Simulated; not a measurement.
Reactions of `OB(Br)Br`.

Calculated with an electronic-structure code (gas phase, PBE0-D4/def2-TZVP geometries, no zero-point term in ΔE). CCSD(T)/CBS adds triple-zeta CCSD(T) − MP2 to the extrapolated MP2 energy (def2 sets, frozen cores). This one scheme is used for every species, atoms too. DFT in def2-TZVPP. Open shells (•) are unrestricted, without spin–orbit coupling. Spin–orbit coupling would lower the free atoms: a little for B, O; clearly for Br. Elements past krypton have def2 core potentials. For Br, In outer-core shells are correlated without core-valence functions, so the limit isn't a true one: a few kJ/mol of doubt a bond, and 10 to 20 or more in all where bonds break to atoms. Scalar relativity is left out up to krypton. One conformer a species, not always the lowest.

```tsv
reaction	B2PLYP (kcal/mol)	ωB97M-V (kcal/mol)	CCSD(T)/CBS(def2) (kcal/mol)
`OB(Br)Br` → B• + 2 Br• + H• + O•	426.1	431.5	434.0
`OB(Br)Br` + CH₄ → `CB(O)Br` + HBr	14.1	13.3	14.1
`OB(Br)Br` + NH₃ → `NB(Br)Br` + H₂O	1.3	1.0	0.2
`OB(Br)Br` + `NBCF` → `NB(Br)Br` + `OBCF`	3.1	3.1	2.9
`OB(Br)Br` + `C[O][In]([Cl])[Br]` → `COB(Br)Br` + `[OH][In]([Cl])[Br]`	-2.8	-2.9	-2.9
`OB(Br)Br` + `[OH][Al]([Cl])[Br]` → `BrB(Br)Br` + `[OH][Al]([OH])[Cl]`	21.0	22.4	20.6
```

Largest T1 diagnostic: 0.014, for B•.

Wall times of runs on species here: PBE0-D4/def2-TZVP vibrational analysis (15 runs), 0.8 s to 2.7 min each. They ran on 2 to 4 threads of various AMD EPYC, Arm Neoverse and Intel Xeon processors (where recorded), plus one NVIDIA H100 GPU for one of the runs. Some shared hosts and GPUs; development build.
